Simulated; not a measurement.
`NB(S)Br` + `[CH3][GeH]([OH])[F]` → `CB(N)Br` + `[OH][GeH]([F])[SH]`  (redistribution)

Calculated with an electronic-structure code (gas phase, PBE0-D4/def2-TZVP geometries, no zero-point term in ΔE). CCSD(T)/CBS is the MP2 limit (def2-TZVPP, def2-QZVPP) plus CCSD(T) − MP2 in def2-TZVPP, frozen cores. Functionals use def2-TZVPP. B3LYP here is the variant with VWN-RPA as its local correlation; programs differ in this. For Br, Ge outer-core shells are correlated without core-valence functions, which leaves a few kJ/mol of doubt a bond. Scalar relativity is left out up to krypton. One conformer a species, not always the lowest.

| level | ΔE (kJ/mol) |
| --- | --- |
| B3LYP-D4 | -4.3 |
| ωB97M-V | -4.1 |
| B2PLYP | -3.0 |
| PBE0 | -3.6 |
| HF/def2-TZVPP | -9.1 |
| HF/def2-QZVPP | -9.7 |
| MP2/CBS(def2) | 3.4 |
| CCSD/CBS(def2) | -0.4 |

(1) What does CCSD(T)/CBS give? (An estimate is asked.)

Largest T1 diagnostic among the species: 0.012.

## Answers

(1) The calculation gave: +0.4 kJ/mol. The listed levels differ from it by -4.7, -4.5, -3.4, -4.0, -9.5, -10.1, 3.0, -0.8 kJ/mol.

In def2-TZVPP, CCSD(T) changes the Hartree–Fock value by +8.5 kJ/mol (the triples alone add +0.8 kJ/mol) and MP2 changes it by +11.5 kJ/mol.

CCSD(T)/CBS has its own doubt, a few kJ/mol and more with outer-core shells, so smaller differences from it don't rank the levels.

Wall-clock times of runs on species here (7 to 9 atoms): PBE0-D4/def2-TZVPP single point (4 runs), 1.8 to 4.6 s each; PBE0-D4/def2-TZVP vibrational analysis (3 runs), 79 s to 2.4 min each. They ran on 2 to 4 threads of various AMD EPYC and Arm Neoverse processors. The hosts were shared, so the times are rough. The program was a development build.
